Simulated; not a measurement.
Results of a calculation; reference values are marked as such.
Problem. The mean radii <r> (bohr) of the occupied orbitals of an atom or ion are listed with their occupations. Code: a radial shooting solver on a logarithmic mesh with Libxc functionals. Model: Dirac Kohn-Sham, relativistic LDA (MacDonald-Vosko exchange, VWN5 correlation), spin-unpolarised, spherical densities, finite nucleus; Fermi nuclear charge, rms radius of each element as measured or else 0.836 A^(1/3) + 0.57 fm.

orbital  occ.      <r>
1s1/2       2  0.01077
2s1/2       2  0.04420
2p1/2       2  0.03479
2p3/2       4  0.04722
3s1/2       2   0.1163
3p1/2       2   0.1080
3p3/2       4   0.1301
3d3/2       4   0.1111
3d5/2       6   0.1173
4s1/2       2   0.2497
4p1/2       2   0.2456
4p3/2       4   0.2868
4d3/2       4   0.2786
4d5/2       6   0.2899
4f5/2       6   0.2698
4f7/2       8   0.2751
5s1/2       2   0.4986
5p1/2       2   0.5092
5p3/2       4   0.5931
5d3/2       4   0.6351
5d5/2       6   0.6620
6s1/2       2    1.060
6p1/2       2    1.152
5f5/2       6   0.8219
6p3/2       4    1.409
5f7/2       8   0.8444
7s1/2       1    2.757
6d3/2       4    2.027
6d5/2       1    2.187

Name the element and its charge.

Solution. Z = 107, bohrium, charge +1: Bh+ in [Rn] 5f14 6d(3/2: 4, 5/2: 1) 7s1. The 1s radius gives Z: for a bare nucleus <r> = (2 gamma + 1)/(2Z) with gamma = sqrt(1 - (Z/c)^2), 0.01051 bohr for Z = 107, and screening makes it slightly larger (0.01077 here). The occupations add up to 106, and the charge is Z minus that.

Run time: the run behind this took 0.28 s of wall time on one thread (processor not recorded).
